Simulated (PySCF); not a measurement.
A mixed set of molecules. Computed with TDDFT PBE0/def2-SVPD, vertical, gas phase, core orbitals frozen in the response in PySCF 2.14.0, density-fitted response routines. Geometries: PBE0-D3(BJ)/def2-SVP; one conformer of each isolated species. Triplets are in the Tamm–Dancoff approximation. Relativistic effects are left out although some hold elements past zinc.

Problem. Rank by computed lowest singlet excitation energy, lowest first.
A. `C=CC#CC(=C)C`
B. `CCCC[Se][Si](C)(Cl)Cl`
C. `C[C@@H](S)C(F)(F)F`
D. `CS[SiH2]c1ccccc1`
E. `CC(C)(C)n1ccn(C(C)(C)C)c1=[Se]`

Solution. E (3.86 eV), A (4.61 eV), B (4.75 eV), D (5.19 eV), C (5.72 eV).

| SMILES | S1 (eV) | f (S1) | LUMO (eV) | α (au) | gap (eV) | S1 mainly |
| --- | --- | --- | --- | --- | --- | --- |
| CC(C)(C)n1ccn(C(C)(C)C)c1=[Se] | 3.86 | 0.000 | 0.06 | 177.3 | 5.23 | H-1→L (100%) |
| C=CC#CC(=C)C | 4.61 | 0.430 | -1.44 | 97.9 | 5.02 | H→L (79%) |
| CCCC[Se][Si](C)(Cl)Cl | 4.75 | 0.002 | -0.68 | 141.0 | 6.23 | H→L (98%) |
| CS[SiH2]c1ccccc1 | 5.19 | 0.003 | -0.77 | 130.7 | 6.08 | H→L (87%) |
| C[C@@H](S)C(F)(F)F | 5.72 | 0.001 | 0.02 | 60.4 | 7.45 | H→L (91%) |

H and L stand for HOMO and LUMO.

Mean S1 by what the SMILES shows (count): single bonds only 5.24 eV (2); an aromatic ring 4.52 eV (2).

Cost: 5 timed runs behind this (TDDFT PBE0/def2-SVPD; inputs of 12 to 34 atoms) needed 29 s to 9.7 min of wall time each (median 2.6 min), on one thread of various Arm Neoverse processors (where recorded). Some hosts were shared, so the times are rough.
